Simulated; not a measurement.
Consider the isomerisation: `N/C(F)=[CH]/[GeH3]` → `C=N[CH](F)[GeH3]`.

Computed with an electronic-structure code on PBE0-D4/def2-TZVP structures; ΔE is electronic, products minus reactants. CCSD(T)/CBS is the MP2 limit (def2-TZVPP, def2-QZVPP) plus CCSD(T) − MP2 in def2-TZVPP, frozen cores. DFT in def2-TZVPP. B3LYP here is the variant with VWN-RPA as its local correlation; programs differ in this. For Ge outer-core shells are correlated without core-valence functions, which leaves a few kJ/mol of doubt a bond. Scalar relativity is left out up to krypton. One conformer a species, not always the lowest.

Is it downhill or uphill in electronic energy at CCSD(T)/CBS, and by how much? (An estimate is asked.)

Computed: Uphill: ΔE = +16.4 kcal/mol.

What do these levels give: PBE-D4, r2SCAN, B3LYP, MP2/def2-TZVPP, HF/CBS(def2), MP2/CBS(def2)? (An estimate is asked.)

The program gave: PBE-D4 17.3, r2SCAN 19.2, B3LYP 16.8, MP2/def2-TZVPP 18.2, HF/CBS(def2) 17.6, MP2/CBS(def2) 18.4 kcal/mol.

Largest T1 diagnostic among the species: 0.012.

From PBE to PBE0 (25 % exact exchange), in def2-TZVPP and without D4, ΔE moves by +1.7 kcal/mol.

Wall times of runs on species here (11 atoms): PBE-D4/def2-TZVPP single point (2 runs), 1.4 to 3.1 s each; PBE0-D4/def2-TZVP vibrational analysis, 3.4 min. They ran on 4 threads of Arm Neoverse V1 or Intel Xeon 6975P-C. The hosts were shared, and the program was a development build.
